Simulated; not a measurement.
Relaxation of MnH (multiplicity 7). Method: PBE0/def2-TZVP, unrestricted as run.

Input:
```yaml
crystal:
  periodic: [false, false, false]
  atoms:
    - { symbol: Mn, position_ang: [-0.0083, -0.0027, -0.8479] }
    - { symbol: H, position_ang: [0.0083, 0.0027, 0.8479] }
basis:
  gaussian: { orbitals: def2-TZVP }
hamiltonian:
  xc: pbe0
magnetization:
  spin_polarized: true
  initial_magnetization: 6
relax:
  f_tol: 0.004
  max_steps: 150
  escape_saddle: false
```

Output:

```
[...]
integrals: 0.01 GiB planned
498 factors; integrals over basis functions are off by at most 5.0e-4 eV
mean field: 0.16 GiB planned
mean field evaluation 1: about -31327.5316 eV, gradient 2.3e1 eV
mean field evaluation 2: about -31326.2470 eV, gradient 3.6e1 eV
mean field evaluation 4: about -31329.1769 eV, gradient 1.2e0 eV
mean field evaluation 8: about -31329.2328 eV, gradient 2.5e-2 eV
mean field evaluation 16: about -31329.2329 eV, gradient 2.3e-5 eV
mean field -31329.23285431 eV, -1151.3280716791 hartree, gradient 2.3e-5 eV, S^2 12.003391; 0 other end points of the search recorded, 0 dependent functions left out
the calculation of the forces begins
reference -31329.23288468 eV, -1151.3280727953 hartree; 16, 10 occupied and 35, 41 virtual orbitals, 498 factors
relax step   1: F+E_penalty+E_count = -31329.23285431 eV  Δ(F+E_penalty+E_count) = +0.000e0 eV  max|allowed force component| = 3.396e-1 eV/Å  Δτ_max = 0.0000 Å  (27 SCF iters, accepted)
these checks for a lower state are left out or cut short: starts, cluster_reference, orbital_swaps, neighbouring_geometries, increment
integrals: 0.01 GiB planned
498 factors; integrals over basis functions are off by at most 4.5e-4 eV
mean field: 0.16 GiB planned
mean field -31329.23898454 eV, -1151.3282969611 hartree, gradient 1.9e-5 eV, S^2 12.003248; 0 other end points of the search recorded, 0 dependent functions left out
the calculation of the forces begins
reference -31329.23901468 eV, -1151.3282980685 hartree; 16, 10 occupied and 35, 41 virtual orbitals, 498 factors
relax step   2: F+E_penalty+E_count = -31329.23898454 eV  Δ(F+E_penalty+E_count) = -6.130e-3 eV  max|allowed force component| = 1.170e-2 eV/Å  Δτ_max = 0.0178 Å  (32 SCF iters, accepted)
these checks for a lower state are left out or cut short: starts, cluster_reference, orbital_swaps, neighbouring_geometries, increment
integrals: 0.01 GiB planned
498 factors; integrals over basis functions are off by at most 4.5e-4 eV
mean field: 0.16 GiB planned
mean field -31329.23899252 eV, -1151.3282972542 hartree, gradient 3.0e-5 eV, S^2 12.003243; 0 other end points of the search recorded, 0 dependent functions left out
the calculation of the forces begins
reference -31329.23902264 eV, -1151.3282983612 hartree; 16, 10 occupied and 35, 41 virtual orbitals, 498 factors
relax step   3: F+E_penalty+E_count = -31329.23899252 eV  Δ(F+E_penalty+E_count) = -7.976e-6 eV  max|allowed force component| = 2.191e-4 eV/Å  Δτ_max = 0.0007 Å  (21 SCF iters, accepted)
integrals: 0.01 GiB planned
498 factors; integrals over basis functions are off by at most 4.5e-4 eV
mean field: 0.16 GiB planned
mean field evaluation 32: about -31329.2390 eV, gradient 3.0e-5 eV
mean field -31329.23899252 eV, -1151.3282972542 hartree, gradient 3.0e-5 eV, S^2 12.003243; 1 other end points of the search recorded, 0 dependent functions left out
the calculation of the forces begins
reference -31329.23902264 eV, -1151.3282983612 hartree; 16, 10 occupied and 35, 41 virtual orbitals, 498 factors
Total energy: -31329.23902264 eV, -1151.3282983612 hartree
Atom 0 at    -0.008481    -0.002759    -0.866417 Å, force     0.000002     0.000001     0.000219 eV/Å
Atom 1 at     0.008481     0.002759     0.866417 Å, force    -0.000002    -0.000001    -0.000219 eV/Å
Dipole moment:    -0.002879    -0.000937    -0.294136 e Å
```

Vibrations at the relaxed geometry, end of the output:

```
the calculation of the forces begins
reference -31329.23899546 eV, -1151.3282973623 hartree; 16, 10 occupied and 35, 41 virtual orbitals, 498 factors
these checks for a lower state are left out or cut short: stability, starts, cluster_reference, orbital_swaps, neighbouring_geometries, increment
integrals: 0.01 GiB planned
498 factors; integrals over basis functions are off by at most 4.5e-4 eV
mean field: 0.16 GiB planned
mean field evaluation 96: about -31329.2390 eV, gradient 3.5e-2 eV
mean field -31329.23896627 eV, -1151.3282962894 hartree, gradient 1.1e-6 eV, S^2 12.003253; 0 other end points of the search recorded, 0 dependent functions left out
the calculation of the forces begins
reference -31329.23899641 eV, -1151.3282973971 hartree; 16, 10 occupied and 35, 41 virtual orbitals, 498 factors
Total energy: -31329.23902264 eV, -1151.3282983612 hartree
Atom 0 at    -0.008481    -0.002759    -0.866417 Å, force     0.000002     0.000001     0.000214 eV/Å
Atom 1 at     0.008481     0.002759     0.866417 Å, force    -0.000002    -0.000001    -0.000214 eV/Å
Dipole moment:    -0.002879    -0.000937    -0.294137 e Å
Vibrations: 1532.35 cm⁻¹, zero-point energy 0.094993 eV
```

Outcome: the intended bonds are there; minimum. No other multiplicity that converged ends lower. <S²> = 12.00. Bonds are judged by distance (1.2 times the sum of covalent radii, 1.32 for bridging hydrogen, 1.5 where pieces are held stiffly; atoms across a flat four-ring of two O, N, S or halogen bridges, and doubly bridged s-block atoms, are not joined).
